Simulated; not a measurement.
Results of a calculation; reference values are marked as such.
Species: Ds. Configuration: [Hg] 5f14 6p5 6d10 7s1 (a chosen configuration; the ground configuration is not known). Code: a radial shooting solver on a logarithmic mesh with Libxc functionals. Model: scalar-relativistic Kohn-Sham, PBEsol, spin-unpolarised, spherical densities, point nucleus.

Normalised radial functions P(r) = r R(r), r in bohr:

| r | 6p |
|---|---|
| 0.001858 | 0.0140 |
| 0.002538 | 0.0222 |
| 0.003468 | 0.0349 |
| 0.004738 | 0.0541 |
| 0.006472 | 0.0817 |
| 0.008842 | 0.1189 |
| 0.01208 | 0.1640 |
| 0.0165 | 0.2073 |
| 0.02255 | 0.2273 |
| 0.0308 | 0.1889 |
| 0.04208 | 0.0604 |
| 0.05749 | -0.1417 |
| 0.07853 | -0.2979 |
| 0.1073 | -0.2170 |
| 0.1466 | 0.1406 |
| 0.2002 | 0.4186 |
| 0.2736 | 0.1467 |
| 0.3737 | -0.4600 |
| 0.5106 | -0.5021 |
| 0.6975 | 0.2764 |
| 0.9529 | 1.0015 |
| 1.302 | 1.0004 |
| 1.779 | 0.5514 |
| 2.43 | 0.1814 |
| 3.319 | 0.0340 |
| 4.535 | 0.0032 |
| 6.195 | 0.0001 |
| 8.464 | 0.0000 |

6p: eigenvalue -54.167 eV, 4 radial nodes at r = 0.0465, 0.132, 0.295, 0.636 bohr, <r> = 1.22 bohr, 90 % of the charge inside 1.75 bohr.

Cost: the run behind this took 0.3 s on one thread (processor not recorded).
